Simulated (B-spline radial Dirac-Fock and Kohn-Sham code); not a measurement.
## Cf: photoemission with 600 eV photons

System: the free californium atom in the configuration [Rn] 5f10 7s2.

Level of theory: the independent-particle Dirac-Slater model, thresholds from Dirac-Fock; an atomic code on a B-spline grid. The asymmetry parameter β is from the dipole term alone. Kinetic energies are from the vacuum level. Open shells are spread statistically over j, without multiplet splitting.

The last column is dσ/dΩ = σ/(4π) · [1 + β P₂(cos θ)] at θ = 0° from the polarisation vector of linearly polarised light.

| subshell | electrons | binding (eV) | kinetic (eV) | σ (kb) | β | dσ/dΩ (kb/sr) |
| --- | --- | --- | --- | --- | --- | --- |
| 4f5/2 | 6 | 542.4 | 57.57 | 183 | 1.74 | 39.9 |
| 4f7/2 | 8 | 526.6 | 73.42 | 545 | 1.51 | 109 |
| 5s | 2 | 426.0 | 174.0 | 32.8 | 0.59 | 4.16 |
| 5p1/2 | 2 | 346.7 | 253.3 | 25.6 | -0.01 | 2.03 |
| 5p3/2 | 4 | 263.6 | 336.4 | 125 | 0.17 | 11.7 |
| 5d3/2 | 4 | 145.5 | 454.5 | 90.1 | -0.27 | 5.27 |
| 5d5/2 | 6 | 133.0 | 467.0 | 155 | 0.31 | 16.1 |
| 5f5/2 | 4.29 | 7.73 | 592.3 | 123 | 0.51 | 14.8 |
| 5f7/2 | 5.71 | 5.99 | 594.0 | 160 | 0.58 | 20.1 |
| 6s | 2 | 64.12 | 535.9 | 9.02 | 1.06 | 1.48 |
| 6p1/2 | 2 | 38.67 | 561.3 | 5.25 | 0.18 | 0.491 |
| 6p3/2 | 4 | 25.27 | 574.7 | 20.9 | 0.57 | 2.61 |
| 7s | 2 | 5.19 | 594.8 | 0.874 | 1.12 | 0.148 |

Branching ratios of the spin-orbit partners (statistical value in brackets): 4f 2.97 (1.33), 5p 4.90 (2.00), 5d 1.72 (1.50), 5f 1.30 (1.33), 6p 3.98 (2.00).

Values without a named source are computed, but for edge energies of neutral atoms, which are taken from tables.
